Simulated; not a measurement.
Reactions of BH6SbSi, SMILES `[BH2][SbH][SiH3]`.

Gas-phase electronic energies from the program, PBE0-D4/def2-TZVP geometries. CCSD(T)/CBS adds triple-zeta CCSD(T) − MP2 to the extrapolated MP2 energy (def2 sets, frozen cores). This one scheme is used for every species. Functionals use def2-TZVPP. def2 core potentials past Kr. For Ge, Sb, Se, Sn outer-core shells are correlated without core-valence functions, which leaves a few kJ/mol of doubt a bond. Scalar relativity is left out up to krypton. One conformer a species, not always the lowest.

```csv
reaction,CCSD(T)/CBS(def2) (eV)
`[BH2][SbH][SiH3]` + `BCOC` → `C[O][SbH][SiH3]` + `BCB`,-0.76
`[BH2][SbH][SiH3]` + `N[CH2][GeH2][SiH3]` → `B[CH2][GeH2][SiH3]` + `[NH2][SbH][SiH3]`,?
`[BH2][SbH][SiH3]` + `O=C[SeH]` → `B[Se]C=O` + `[SiH3][SbH2]`,-0.78
`[BH2][SbH][SiH3]` + `[OH][SnH2][Cl]` → `[BH2][SnH2][OH]` + `[SiH3][SbH][Cl]`,0.76
`[BH2][SbH][SiH3]` + `CO[SiH2]CF` → `B[SiH2]CF` + `C[O][SbH][SiH3]`,?
`[BH2][SbH][SiH3]` + `[CH3][SnH2][CH2]Cl` → `B[CH2][SnH2][CH3]` + `[SiH3][SbH][Cl]`,-1.58
`[BH2][SbH][SiH3]` + `CB(N)C[SiH3]` → `[NH2][SbH][SiH3]` + `BB(C)C[SiH3]`,2.00
`[BH2][SbH][SiH3]` + `O[C]1([AlH2])CC1` → `[OH][SbH][SiH3]` + `B[C]1([AlH2])CC1`,-0.96
`[BH2][SbH][SiH3]` + `C[O][Al]([F])[SH]` → `BC[O][Al]([F])[SH]` + `[SiH3][SbH2]`,?
`[BH2][SbH][SiH3]` + `O[SiH]([SiH3])Cl` → `BO[SiH]([SiH3])Cl` + `[SiH3][SbH2]`,-1.17
```

(1) Fill in the missing values. (An estimate is asked.)

Largest T1 diagnostic: 0.016, for `B[Se]C=O`.

Results:

(1) Computed: `[BH2][SbH][SiH3]` + `N[CH2][GeH2][SiH3]` → `B[CH2][GeH2][SiH3]` + `[NH2][SbH][SiH3]`: -0.69 eV; `[BH2][SbH][SiH3]` + `CO[SiH2]CF` → `B[SiH2]CF` + `C[O][SbH][SiH3]`: +1.53 eV; `[BH2][SbH][SiH3]` + `C[O][Al]([F])[SH]` → `BC[O][Al]([F])[SH]` + `[SiH3][SbH2]`: +0.21 eV.

Wall times of runs on species here (5 to 15 atoms): PBE0-D4/def2-TZVPP single point (26 runs), 0.9 to 6 s each on 2 to 4 threads; CCSD(T)/def2-TZVPP single point (26 runs), 2.5 s to 6.9 min each on 2 to 4 threads, plus one NVIDIA H100 GPU for one of the runs. They ran on various AMD EPYC, Arm Neoverse and Intel Xeon processors (where recorded). Some hosts and some GPUs were shared, and the program was a development build.
